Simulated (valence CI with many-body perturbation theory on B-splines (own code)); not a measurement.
Values are calculated unless marked as measured or tabulated.
## A CI+MBPT run for At³⁺

Method: valence CI with perturbative core correlation (CI+MBPT): four valence electrons over a frozen Dirac-Fock core [Xe] 4f14 5d10, a basis of 11 s, 11 p, 9 d, 7 f, 5 g, 2 h, 1 i functions for each j, with the one-electron correlation potential Σ1 (screened to all orders), the two-electron term Σ2, the three-electron term Σ3, Breit, model QED; selected single and double excitations, second order for the rest, scaled by the run's own slope (own B-spline code, finite nucleus).

Command, and the settings that its task file holds:

```sh
python run_cv.py task.json out
```

```
atom At  Z=85  mass_number=210  rms_radius_fm=5.5391
core [Xe] 4f14 5d10
valence 6s2 6p2
avg = 1
basis = L
breit = 1
cap = 40000
capref = 1200
cscale = 1
de = 0.0
dress = 0
eps = 2e-08
extrap = 1
h = 0.27
hh = 1
l2 = 3
lcore = 6
maxit = 60
n2 = 5
natural = 1
nlev = 60
nno = [7, 7, 6, 5, 4, 2, 1]
nroot = 26
nsp = [4, 4, 3, 2, 1, 0, 0]
pt2 = 1
qed = 1
rpa = 1
s1 = 1
s2 = 1
s3 = 1
screen = 1
tol = 2e-05
whole = 1
```

Task: Roughly how long does this run take on one core of Intel(R) Xeon(R) Processor @ 2.30GHz, and how much memory?

Result: 8.3 min on 1 thread of Intel(R) Xeon(R) Processor @ 2.30GHz, on a shared host, peak memory 1.2 GiB.

Log. The first blocks belong to the next ion, which gives the ionisation energy. Fields: 2J, parity (1 odd), roots, reference size, generating configurations, candidates as configurations/state functions, variational space P, stored matrix elements, Davidson steps; e2 is the range of second-order energies in hartree. The first line gives the box (bohr), its intervals, the orbitals and the steps of their self-consistent field. Window is the range of levels sought, series limit the energy at which the first omitted orbital would enter, core excitation an estimate of the first excitation out of the core, left out the lowest levels not solved, and shifts from estimates the range by which levels moved from their first estimate, all in cm⁻¹.

```
rmax 24.7 intervals 64 orbitals 81 references ['6s2 6p2', '6s 6p3', '6s2 6p 6d'] scf 8 t 1.8
2J=1 par=1 roots 2 ref 34 generators 11 cand 7070/9993 P 1717/2584 nnz 9.8e+05 it 6
2J=1 par=1 roots 2 ref 34 generators 31 cand 14522/20950 P 3215/4884 nnz 2.3e+06 it 6
   second order: generators 73 cand 22065/33529 e2 -0.00004 -0.00003
reference levels 337, estimated 282, window 232185 1/cm; series limit 264749, core excitation 291377
2J=0 par=0 roots 6 ref 23 generators 35 cand 40243/66784 P 5305/8000 nnz 3.6e+06 it 7
2J=0 par=0 roots 6 ref 23 generators 92 cand 105032/197354 P 12359/19602 nnz 1.4e+07 it 9
   second order: generators 256 cand 198261/400201 e2 -0.00016 -0.00010
2J=2 par=0 roots 11 ref 43 generators 60 cand 78890/326999 P 2658/7999 nnz 4.9e+06 it 9
2J=2 par=0 roots 11 ref 43 generators 164 cand 172190/767834 P 11252/39998 nnz 7.3e+07 it 11
   second order: generators 424 cand 286719/1421672 e2 -0.00052 -0.00019
2J=4 par=0 roots 13 ref 50 generators 70 cand 99637/613050 P 2419/7998 nnz 5.8e+06 it 10
2J=4 par=0 roots 13 ref 50 generators 195 cand 212438/1429555 P 9108/39994 nnz 8e+07 it 12
   second order: generators 501 cand 339886/2536287 e2 -0.00146 -0.00040
2J=4 par=1 roots 12 ref 46 generators 58 cand 82486/483593 P 2164/7997 nnz 6e+06 it 9
2J=4 par=1 roots 12 ref 46 generators 159 cand 184851/1186354 P 8881/39994 nnz 8.7e+07 it 12
   second order: generators 402 cand 291734/2082822 e2 -0.00080 -0.00028
2J=2 par=1 roots 12 ref 40 generators 63 cand 76932/317321 P 2804/7997 nnz 5.1e+06 it 8
2J=2 par=1 roots 12 ref 40 generators 172 cand 170345/761328 P 11775/39994 nnz 7.4e+07 it 9
   second order: generators 444 cand 285157/1418021 e2 -0.00053 -0.00021
2J=6 par=1 roots 6 ref 36 generators 39 cand 69115/498660 P 2060/8000 nnz 5.7e+06 it 7
2J=6 par=1 roots 6 ref 36 generators 108 cand 157654/1195976 P 8056/39996 nnz 9.9e+07 it 8
   second order: generators 272 cand 245506/2198501 e2 -0.00070 -0.00035
2J=0 par=1 roots 5 ref 15 generators 33 cand 47907/82208 P 5221/7999 nnz 3.8e+06 it 8
2J=0 par=1 roots 5 ref 15 generators 92 cand 116122/217609 P 12038/18964 nnz 1.4e+07 it 10
   second order: generators 239 cand 190786/378439 e2 -0.00021 -0.00011
2J=8 par=1 roots 2 ref 22 generators 19 cand 50476/358405 P 1715/7999 nnz 6.8e+06 it 6
2J=8 par=1 roots 2 ref 22 generators 47 cand 102254/781926 P 5162/27303 nnz 6.1e+07 it 7
   second order: generators 112 cand 174909/1605556 e2 -0.00033 -0.00025
2J=6 par=0 roots 9 ref 30 generators 53 cand 90932/669789 P 2106/7997 nnz 5.8e+06 it 7
2J=6 par=0 roots 9 ref 30 generators 162 cand 205824/1631288 P 7772/40000 nnz 8.8e+07 it 11
   second order: generators 403 cand 319049/2852727 e2 -0.00161 -0.00070
2J=8 par=0 roots 5 ref 15 generators 34 cand 71974/561015 P 2045/8000 nnz 6.1e+06 it 9
2J=8 par=0 roots 5 ref 15 generators 98 cand 151604/1264435 P 7772/39991 nnz 1e+08 it 9
   second order: generators 249 cand 250134/2376490 e2 -0.00075 -0.00042
2J=10 par=0 roots 2 ref 4 generators 16 cand 44407/319184 P 2023/7992 nnz 7.6e+06 it 5
2J=10 par=0 roots 2 ref 4 generators 54 cand 100065/785967 P 6902/33043 nnz 8.4e+07 it 6
   second order: generators 132 cand 166173/1401041 e2 -0.00032 -0.00030
2J=10 par=1 roots 1 ref 10 generators 7 cand 24916/174011 P 1598/7994 nnz 1.1e+07 it 5
2J=10 par=1 roots 1 ref 10 generators 23 cand 64409/473906 P 2504/13138 nnz 2.3e+07 it 6
   second order: generators 56 cand 124795/1112637 e2 -0.00023 -0.00023
left out: unestimated 315559, estimated 248595, shifts from estimates -146 to 227
operators 10.4
```

The Davidson iterations converged.

No measured spectrum was set against this ion. As an estimate, levels hold to about 250 cm⁻¹ or 0.2 % of their energy and the worst to 1 %, as in measured heavy ions of charge 2 to 7; those with d or f electrons hold less well. Core correlation moves these levels by up to 15000 cm⁻¹, and in measured spectra 5 to 20 % of such shifts remained as error; rates that hang on mixing are uncertain with them. Among the levels kept, up to 280 cm⁻¹ of a level comes from second order outside the variational space, and about a tenth of that is noise between levels of different J, which matters for small intervals. The list stops below the first excitations out of the core.

| Quantity | Value |
| --- | --- |
| Valence energy | -9.254294 hartree |
| Ionisation energy | 39.827 eV (NIST: 39.65 eV (semi-empirical)) |
| Reference configurations for the orbitals | 6s2 6p2, 6s 6p3, 6s2 6p 6d |
| Radial orbitals | 81 |
| Box radius | 24.72 bohr |
| Largest variational space | 40000 |
| Lowest levels | (6s^2 6p1/2^2) J=0 0.0, (6s^2 6p1/2 6p3/2) J=1 26780, (6s^2 6p1/2 6p3/2) J=2 31681, (6s^2 6p3/2^2) J=2 62873, (6s^2 6p3/2^2) J=0 75791, (6s 6p1/2^2 6p3/2) J=2 114156, (6s 6p1/2^2 6p3/2) J=1 129154, (6s 6p1/2 6p3/2^2) J=2 [a] 137909, (6s^2 6p1/2 6d3/2) J=2 138775, (6s^2 6p1/2 6d5/2) J=3 144133, (6s^2 6p1/2 7s) J=0 145754, (6s^2 6p1/2 7s) J=1 146477, (6s^2 6p1/2 6d3/2) J=1 153201, (6s^2 6p1/2 6d5/2) J=2 154281 cm⁻¹ |

Levels are named by their leading jj configuration (3d3/2^4 stands for four electrons in 3d with j = 3/2), which in mixed levels can hold well under half, so a name can repeat and another be missing. Letters in brackets count levels of one name in rising energy.
